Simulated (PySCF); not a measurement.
PySCF input file for C2H8BN, SMILES CCBN, r2SCAN/def2-TZVP. Geometry optimised at B3LYP-D3(BJ)/def2-SVP. Other conformers were not sampled.

```python
import numpy as np
from pyscf import gto, scf, dft, lo
from pyscf.data import radii
from pyscf.prop.polarizability import rks as pol

mol = gto.M(
    atom='''
    B    -0.62424277    0.38249766    0.45497009
    H    -1.77762654    0.00455314    0.45013573
    C     0.32197781    0.07304153   -0.77257498
    C     0.33666254   -1.40911287   -1.18026465
    H     1.35394124    0.42651561   -0.58903696
    H    -0.05166208    0.67208155   -1.62668496
    H    -0.68064167   -1.77144375   -1.40172487
    H     0.73711842   -2.04563984   -0.37343127
    H     0.95524695   -1.58815745   -2.07519370
    N    -0.19040178    1.09290021    1.57437078
    H    -0.78944307    1.30944117    2.36206876
    H     0.75525082    1.44628773    1.67545902
    ''',
    basis='def2-TZVP',
    charge=0,
    spin=0,
    max_memory=1600,
    verbose=4,
)
mf = dft.RKS(mol, xc='r2scan').density_fit(auxbasis='def2-universal-jkfit')
mf.grids.level = 4
mf.conv_tol = 1e-10
mf.max_cycle = 100
mf.kernel()
mf.analyze()

dm = mf.make_rdm1()
dma, dmb = (dm[0], dm[1]) if dm.ndim == 3 else (dm / 2, dm / 2)
S, Zs, sl = mol.intor('int1e_ovlp'), mol.atom_charges(), mol.aoslice_by_atom()[:, 2:]
def atom_sum(d, blocks=sl):
    return np.array([d[p0:p1].sum() for p0, p1 in blocks])
pop = {'Mulliken': (atom_sum(np.diag(dma @ S)), atom_sum(np.diag(dmb @ S)))}
for name, c in (('lowdin', lo.orth_ao(mol, 'lowdin', pre_orth_ao=None)), ('meta_lowdin', lo.orth_ao(mol, 'meta_lowdin'))):
    c = S @ c
    pop[name] = (atom_sum(np.diag(c.T @ dma @ c)), atom_sum(np.diag(c.T @ dmb @ c)))
orbo = mf.mo_coeff[:, mf.mo_occ > 0]
c = S @ lo.vec_lowdin(lo.iao.iao(mol, orbo), S)
ref = lo.iao.reference_mol(mol).aoslice_by_atom()[:, 2:]
pop['IAO'] = (atom_sum(np.diag(c.T @ dma @ c), ref), atom_sum(np.diag(c.T @ dmb @ c), ref))
for name, (a, b) in pop.items():
    print(name, 'charges', (Zs - a - b).round(4), 'spin', (a - b).round(4))
PS, RS = (dma + dmb) @ S, (dma - dmb) @ S
mayer = np.array([[(PS[a:b, c:d] * PS[c:d, a:b].T + RS[a:b, c:d] * RS[c:d, a:b].T).sum() for c, d in sl] for a, b in sl])
c = S @ lo.orth_ao(mol, 'lowdin', pre_orth_ao=None)
wa, wb = c.T @ dma @ c, c.T @ dmb @ c
wiberg = np.array([[2 * (wa[a:b, e:f]**2 + wb[a:b, e:f]**2).sum() for e, f in sl] for a, b in sl])
for i in range(mol.natm):
    for j in range(i):
        if max(mayer[i, j], wiberg[i, j]) > 0.1:
            print(f'bond order {mol.atom_symbol(j)}{j + 1}-{mol.atom_symbol(i)}{i + 1}: Mayer {mayer[i, j]:.3f}, Wiberg (Lowdin) {wiberg[i, j]:.3f}')
# multipoles about the centre of nuclear charge
Zn = np.array([gto.charge(mol.atom_pure_symbol(i)) for i in range(mol.natm)])
O = Zn @ mol.atom_coords() / Zn.sum()
R = mol.atom_coords() - O
with mol.with_common_orig(O):
    r, rr = mol.intor('int1e_r'), mol.intor('int1e_rr').reshape(3, 3, mol.nao, mol.nao)
dip = (Zs @ R - np.einsum('xij,ij->x', r, dma + dmb)) * 2.541746473
q2 = np.einsum('a,ax,ay->xy', Zs, R, R) - np.einsum('xyij,ij->xy', rr, dma + dmb)
quad = (1.5 * q2 - 0.5 * np.trace(q2) * np.eye(3)) * 1.3450342
print('dipole / D', dip.round(4), 'traceless quadrupole (Buckingham) / D A', quad.round(4))
# charges fitted to the electrostatic potential on shells of 1.4 to 2.0 van der Waals radii
rv = radii.VDW[Zn]
leb = dft.LebedevGrid.MakeAngularGrid(50)[:, :3]
pts = np.vstack([p for s in (1.4, 1.6, 1.8, 2.0) for i in range(mol.natm) for p in [mol.atom_coord(i) + s * rv[i] * leb]
                 for p in [p[(np.linalg.norm(p[:, None] - mol.atom_coords(), axis=2) >= s * rv - 1e-6).all(1)]]])
A = 1 / np.linalg.norm(pts[:, None] - mol.atom_coords(), axis=2)
V = A @ Zs - np.hstack([np.einsum('gij,ij->g', mol.intor('int1e_grids', grids=p), dma + dmb) for p in np.array_split(pts, 40)])
n = mol.natm
esp = np.linalg.solve(np.block([[A.T @ A, np.ones((n, 1))], [np.ones((1, n)), np.zeros((1, 1))]]), np.r_[A.T @ V, mol.charge])[:n]
print('ESP charges', esp.round(4))
p = pol.Polarizability(mf)
p.max_cycle_cphf = 60
try:
    alpha = p.polarizability()
except RuntimeError as err:
    print('polarisability failed:', err)
```

Output:

```
PySCF version 2.14.0

[INPUT] verbose = 4
[INPUT] num. atoms = 12
[INPUT] num. electrons = 32
[INPUT] charge = 0
[INPUT] spin (= nelec alpha-beta = 2S) = 0
[INPUT] symmetry False subgroup None
[INPUT] Mole.unit = angstrom
[INPUT] Symbol           X                Y                Z      unit          X                Y                Z       unit  Magmom
[INPUT]  1 B     -0.624242770000   0.382497660000   0.454970090000 AA   -1.179647870540   0.722815820687   0.859768864969 Bohr   0.0
[INPUT]  2 H     -1.777626540000   0.004553140000   0.450135730000 AA   -3.359227312358   0.008604187607   0.850633248581 Bohr   0.0
[INPUT]  3 C      0.321977810000   0.073041530000  -0.772574980000 AA    0.608449879087   0.138028487419  -1.459955122891 Bohr   0.0
[INPUT]  4 C      0.336662540000  -1.409112870000  -1.180264650000 AA    0.636199997000  -2.662837402900  -2.230376943006 Bohr   0.0
[INPUT]  5 H      1.353941240000   0.426515610000  -0.589036960000 AA    2.558578132354   0.805997690752  -1.113118531646 Bohr   0.0
[INPUT]  6 H     -0.051662080000   0.672081550000  -1.626684960000 AA   -0.097627182225   1.270050062873  -3.073989065349 Bohr   0.0
[INPUT]  7 H     -0.680641670000  -1.771443750000  -1.401724870000 AA   -1.286226345267  -3.347543532573  -2.648876106292 Bohr   0.0
[INPUT]  8 H      0.737118420000  -2.045639840000  -0.373431270000 AA    1.392951935172  -3.865699047099  -0.705682826649 Bohr   0.0
[INPUT]  9 H      0.955246950000  -1.588157450000  -2.075193700000 AA    1.805155116826  -3.001182623188  -3.921547748423 Bohr   0.0
[INPUT] 10 N     -0.190401780000   1.092900210000   1.574370780000 AA   -0.359807217830   2.065282078380   2.975129592718 Bohr   0.0
[INPUT] 11 H     -0.789443070000   1.309441170000   2.362068760000 AA   -1.491831193236   2.474485187530   4.463663043791 Bohr   0.0
[INPUT] 12 H      0.755250820000   1.446287730000   1.675459020000 AA    1.427217205153   2.733087707019   3.166158680732 Bohr   0.0

nuclear repulsion = 112.662794712791
[...]
MO #111 energy= 2.50992760283255   occ= 0
MO #112 energy= 2.54916261331364   occ= 0
MO #113 energy= 2.58656860678415   occ= 0
MO #114 energy= 2.59706166596695   occ= 0
MO #115 energy= 2.62439518120322   occ= 0
MO #116 energy= 2.64747283439174   occ= 0
MO #117 energy= 2.66709225648031   occ= 0
MO #118 energy= 2.68226905327799   occ= 0
MO #119 energy= 2.69429562389983   occ= 0
MO #120 energy= 2.7242802201821    occ= 0
MO #121 energy= 2.73455548240311   occ= 0
MO #122 energy= 2.76935180193474   occ= 0
MO #123 energy= 2.78645415857273   occ= 0
MO #124 energy= 2.8873972436392    occ= 0
MO #125 energy= 2.90898653218104   occ= 0
MO #126 energy= 2.98660823922553   occ= 0
MO #127 energy= 3.05655576870639   occ= 0
MO #128 energy= 3.10190262119734   occ= 0
MO #129 energy= 3.15097116786994   occ= 0
MO #130 energy= 3.17199618822449   occ= 0
MO #131 energy= 3.18323503662685   occ= 0
MO #132 energy= 3.20881021003343   occ= 0
MO #133 energy= 3.29839385374329   occ= 0
MO #134 energy= 3.34364601832459   occ= 0
MO #135 energy= 3.40589584250686   occ= 0
MO #136 energy= 3.42006222895843   occ= 0
MO #137 energy= 3.44623182468391   occ= 0
MO #138 energy= 3.5069729269087    occ= 0
MO #139 energy= 3.51189460345699   occ= 0
MO #140 energy= 3.54641413877964   occ= 0
MO #141 energy= 3.6131217343175    occ= 0
MO #142 energy= 3.63056553553805   occ= 0
MO #143 energy= 3.69843101755391   occ= 0
MO #144 energy= 3.80668945918253   occ= 0
MO #145 energy= 3.87186305557704   occ= 0
MO #146 energy= 3.94892790368935   occ= 0
MO #147 energy= 3.98654516088926   occ= 0
MO #148 energy= 4.0562435179296    occ= 0
MO #149 energy= 4.08622786384294   occ= 0
MO #150 energy= 4.18569826147489   occ= 0
MO #151 energy= 4.33131887498569   occ= 0
MO #152 energy= 4.35597524366323   occ= 0
MO #153 energy= 4.45605408971592   occ= 0
MO #154 energy= 4.5050577160139    occ= 0
MO #155 energy= 4.54688734067507   occ= 0
MO #156 energy= 4.59403239743905   occ= 0
MO #157 energy= 4.6379542350093    occ= 0
MO #158 energy= 4.66539346057043   occ= 0
MO #159 energy= 4.72925766767493   occ= 0
MO #160 energy= 4.74120743605718   occ= 0
MO #161 energy= 4.90325203045211   occ= 0
MO #162 energy= 4.99063257271298   occ= 0
MO #163 energy= 5.02146405344079   occ= 0
MO #164 energy= 5.12085537494693   occ= 0
MO #165 energy= 5.2153071185574    occ= 0
MO #166 energy= 5.24097848270017   occ= 0
MO #167 energy= 5.45104682839541   occ= 0
MO #168 energy= 5.93840754415826   occ= 0
MO #169 energy= 15.188074472109    occ= 0
MO #170 energy= 22.2879613387787   occ= 0
MO #171 energy= 22.4349310169227   occ= 0
MO #172 energy= 31.852529308671    occ= 0
 ** Mulliken pop on meta-lowdin orthogonal AOs  **
 ** Mulliken pop  **
pop of  0 B 1s            1.99973
pop of  0 B 2s            0.82322
pop of  0 B 3s            0.00319
pop of  0 B 4s            0.00012
pop of  0 B 5s            0.00033
pop of  0 B 2px           0.87768
pop of  0 B 2py           0.50942
pop of  0 B 2pz           0.68712
pop of  0 B 3px           0.00528
pop of  0 B 3py           0.00309
pop of  0 B 3pz           0.00624
pop of  0 B 4px           0.00042
pop of  0 B 4py           0.00091
pop of  0 B 4pz           0.00116
pop of  0 B 3dxy          0.00064
pop of  0 B 3dyz          0.00151
pop of  0 B 3dz^2         0.00169
pop of  0 B 3dxz          0.00167
pop of  0 B 3dx2-y2       0.00150
pop of  0 B 4dxy          0.00018
pop of  0 B 4dyz          0.00015
pop of  0 B 4dz^2         0.00026
pop of  0 B 4dxz          0.00017
pop of  0 B 4dx2-y2       0.00029
pop of  0 B 4f-3          0.00022
pop of  0 B 4f-2          0.00022
pop of  0 B 4f-1          0.00034
pop of  0 B 4f+0          0.00010
pop of  0 B 4f+1          0.00030
pop of  0 B 4f+2          0.00016
pop of  0 B 4f+3          0.00015
pop of  1 H 1s            1.01514
pop of  1 H 2s            0.00254
pop of  1 H 3s            0.00065
pop of  1 H 2px           0.00094
pop of  1 H 2py           0.00013
pop of  1 H 2pz           0.00004
pop of  2 C 1s            1.99991
pop of  2 C 2s            1.01870
pop of  2 C 3s            0.00189
pop of  2 C 4s            0.00086
pop of  2 C 5s            0.00001
pop of  2 C 2px           1.11351
pop of  2 C 2py           1.01550
pop of  2 C 2pz           1.14896
pop of  2 C 3px           0.00191
pop of  2 C 3py           0.00161
pop of  2 C 3pz           0.00142
pop of  2 C 4px           0.00035
pop of  2 C 4py           0.00025
pop of  2 C 4pz           0.00030
pop of  2 C 3dxy          0.00050
pop of  2 C 3dyz          0.00045
pop of  2 C 3dz^2         0.00031
pop of  2 C 3dxz          0.00051
pop of  2 C 3dx2-y2       0.00070
pop of  2 C 4dxy          0.00019
pop of  2 C 4dyz          0.00030
pop of  2 C 4dz^2         0.00021
pop of  2 C 4dxz          0.00013
pop of  2 C 4dx2-y2       0.00029
pop of  2 C 4f-3          0.00049
pop of  2 C 4f-2          0.00009
pop of  2 C 4f-1          0.00027
pop of  2 C 4f+0          0.00002
pop of  2 C 4f+1          0.00061
pop of  2 C 4f+2          0.00040
pop of  2 C 4f+3          0.00011
pop of  3 C 1s            1.99991
pop of  3 C 2s            1.04068
pop of  3 C 3s            0.00219
pop of  3 C 4s            0.00080
pop of  3 C 5s            0.00001
pop of  3 C 2px           1.12505
pop of  3 C 2py           1.02876
pop of  3 C 2pz           1.11362
pop of  3 C 3px           0.00183
pop of  3 C 3py           0.00225
pop of  3 C 3pz           0.00185
pop of  3 C 4px           0.00029
pop of  3 C 4py           0.00034
pop of  3 C 4pz           0.00028
pop of  3 C 3dxy          0.00043
pop of  3 C 3dyz          0.00078
pop of  3 C 3dz^2         0.00056
pop of  3 C 3dxz          0.00070
pop of  3 C 3dx2-y2       0.00091
pop of  3 C 4dxy          0.00019
pop of  3 C 4dyz          0.00019
pop of  3 C 4dz^2         0.00011
pop of  3 C 4dxz          0.00023
pop of  3 C 4dx2-y2       0.00013
pop of  3 C 4f-3          0.00043
pop of  3 C 4f-2          0.00011
pop of  3 C 4f-1          0.00024
pop of  3 C 4f+0          0.00002
pop of  3 C 4f+1          0.00064
pop of  3 C 4f+2          0.00046
pop of  3 C 4f+3          0.00009
pop of  4 H 1s            0.89954
pop of  4 H 2s            0.00376
pop of  4 H 3s            0.00192
pop of  4 H 2px           0.00056
pop of  4 H 2py           0.00015
pop of  4 H 2pz           0.00014
pop of  5 H 1s            0.87360
pop of  5 H 2s            0.00383
pop of  5 H 3s            0.00202
pop of  5 H 2px           0.00016
pop of  5 H 2py           0.00027
pop of  5 H 2pz           0.00045
pop of  6 H 1s            0.88328
pop of  6 H 2s            0.00371
pop of  6 H 3s            0.00210
pop of  6 H 2px           0.00055
pop of  6 H 2py           0.00016
pop of  6 H 2pz           0.00012
pop of  7 H 1s            0.88821
pop of  7 H 2s            0.00355
pop of  7 H 3s            0.00203
pop of  7 H 2px           0.00017
pop of  7 H 2py           0.00031
pop of  7 H 2pz           0.00036
pop of  8 H 1s            0.88536
pop of  8 H 2s            0.00372
pop of  8 H 3s            0.00203
pop of  8 H 2px           0.00025
pop of  8 H 2py           0.00014
pop of  8 H 2pz           0.00044
pop of  9 N 1s            1.99992
pop of  9 N 2s            1.25046
pop of  9 N 3s            0.00180
pop of  9 N 4s            0.00100
pop of  9 N 5s            0.00001
pop of  9 N 2px           1.26266
pop of  9 N 2py           1.53375
pop of  9 N 2pz           1.36100
pop of  9 N 3px           0.00267
pop of  9 N 3py           0.00916
pop of  9 N 3pz           0.00336
pop of  9 N 4px           0.00087
pop of  9 N 4py           0.00024
pop of  9 N 4pz           0.00044
pop of  9 N 3dxy          0.00072
pop of  9 N 3dyz          0.00143
pop of  9 N 3dz^2         0.00068
pop of  9 N 3dxz          0.00077
pop of  9 N 3dx2-y2       0.00101
pop of  9 N 4dxy          0.00009
pop of  9 N 4dyz          0.00014
pop of  9 N 4dz^2         0.00013
pop of  9 N 4dxz          0.00012
pop of  9 N 4dx2-y2       0.00006
pop of  9 N 4f-3          0.00036
pop of  9 N 4f-2          0.00034
pop of  9 N 4f-1          0.00046
pop of  9 N 4f+0          0.00011
pop of  9 N 4f+1          0.00065
pop of  9 N 4f+2          0.00031
pop of  9 N 4f+3          0.00018
pop of  10 H 1s           0.74391
pop of  10 H 2s           0.00603
pop of  10 H 3s           0.00403
pop of  10 H 2px          0.00040
pop of  10 H 2py          0.00105
pop of  10 H 2pz          0.00061
pop of  11 H 1s           0.75266
pop of  11 H 2s           0.00572
pop of  11 H 3s           0.00397
pop of  11 H 2px          0.00065
pop of  11 H 2py          0.00109
pop of  11 H 2pz          0.00033
 [note: PySCF takes these on meta-Lowdin orbitals]
 ** Mulliken atomic charges  **
charge of    0B =      0.07254
charge of    1H =     -0.01944
charge of    2C =     -0.31078
charge of    3C =     -0.32407
charge of    4H =      0.09393
charge of    5H =      0.11968
charge of    6H =      0.11008
charge of    7H =      0.10538
charge of    8H =      0.10806
charge of    9N =     -0.43492
charge of   10H =      0.24397
charge of   11H =      0.23558
Dipole moment(X, Y, Z, Debye):  0.74380,  0.94513,  1.16882
Mulliken charges [ 0.1224 -0.0298 -0.2399 -0.3103  0.0672  0.0909  0.1061  0.0979  0.1005
 -0.4774  0.2409  0.2315] spin [0. 0. 0. 0. 0. 0. 0. 0. 0. 0. 0. 0.]
lowdin charges [-0.5591  0.059  -0.2603 -0.3011  0.1413  0.1603  0.1224  0.1188  0.1137
  0.047   0.1804  0.1776] spin [0. 0. 0. 0. 0. 0. 0. 0. 0. 0. 0. 0.]
meta_lowdin charges [ 0.0725 -0.0194 -0.3108 -0.3241  0.0939  0.1197  0.1101  0.1054  0.1081
 -0.4349  0.244   0.2356] spin [0. 0. 0. 0. 0. 0. 0. 0. 0. 0. 0. 0.]
IAO charges [ 0.148  -0.0197 -0.4062 -0.4075  0.123   0.149   0.1387  0.1337  0.1372
 -0.5443  0.2786  0.2696] spin [0. 0. 0. 0. 0. 0. 0. 0. 0. 0. 0. 0.]
bond order B1-H2: Mayer 0.991, Wiberg (Lowdin) 0.871
bond order B1-C3: Mayer 0.996, Wiberg (Lowdin) 1.247
bond order B1-C4: Mayer 0.022, Wiberg (Lowdin) 0.209
bond order C3-C4: Mayer 0.959, Wiberg (Lowdin) 1.263
bond order B1-H5: Mayer 0.009, Wiberg (Lowdin) 0.112
bond order C3-H5: Mayer 0.953, Wiberg (Lowdin) 0.821
bond order B1-H6: Mayer 0.027, Wiberg (Lowdin) 0.129
bond order C3-H6: Mayer 0.940, Wiberg (Lowdin) 0.800
bond order C4-H7: Mayer 0.977, Wiberg (Lowdin) 0.904
bond order C4-H8: Mayer 0.977, Wiberg (Lowdin) 0.908
bond order C4-H9: Mayer 0.976, Wiberg (Lowdin) 0.912
bond order B1-N10: Mayer 1.410, Wiberg (Lowdin) 1.929
bond order C3-N10: Mayer 0.002, Wiberg (Lowdin) 0.137
bond order B1-H11: Mayer 0.015, Wiberg (Lowdin) 0.136
bond order N10-H11: Mayer 0.916, Wiberg (Lowdin) 0.898
bond order B1-H12: Mayer 0.022, Wiberg (Lowdin) 0.136
bond order N10-H12: Mayer 0.909, Wiberg (Lowdin) 0.895
dipole / D [0.7438 0.9451 1.1688] traceless quadrupole (Buckingham) / D A [[-2.2614  0.7942  0.3706]
 [ 0.7942 -1.2377  3.7896]
 [ 0.3706  3.7896  3.4991]]
ESP charges [ 3.6750e-01 -1.2910e-01  4.6900e-02 -3.2090e-01  6.0000e-04  6.0000e-04
  7.0100e-02  8.5700e-02  7.3700e-02 -1.0156e+00  4.1990e-01  4.0070e-01]
Isotropic polarizability 49.3491356186
Polarizability anisotropy 5.34754480505
```

Self-consistency was reached. Polarizabilities are in bohr³. The anisotropy that PySCF prints uses only the diagonal elements of the tensor in the input frame. The off-diagonal elements are not negligible here (yz is 8.04 bohr³), so the true, rotation-invariant anisotropy is much larger than the printed 5.35.
